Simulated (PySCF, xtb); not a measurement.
Ga(H)(OH)2(OH2) (GaH5O3), SMILES O.[OH][GaH][OH] (of its parts, which are bonded in the computed structure), neutral, multiplicity 1. The values are those of a single conformer.

Harmonic wavenumbers (cm⁻¹) from xtb with GFN2-xTB at its own minimum, in rising order: 97, 157, 171, 192, 247, 257, 307, 401, 412, 480, 482, 511, 553, 568, 600, 1429, 1895, 3461, 3487, 3724, 3728.

**Question.** What does PBE-D3(BJ)/def2-SVP run with PySCF 2.14.0 give at its own minimum? (The exact figures need the calculation; the answer reports its results.)

**Answer.** 30, 187, 199, 220, 246, 317, 486, 505, 563, 628, 643, 722, 745, 778, 798, 1602, 1946, 3456, 3524, 3760, 3761. Paired by order, the mean absolute difference is 100 cm⁻¹ and the zero-point energies are 33.1 and 35.9 kcal/mol.
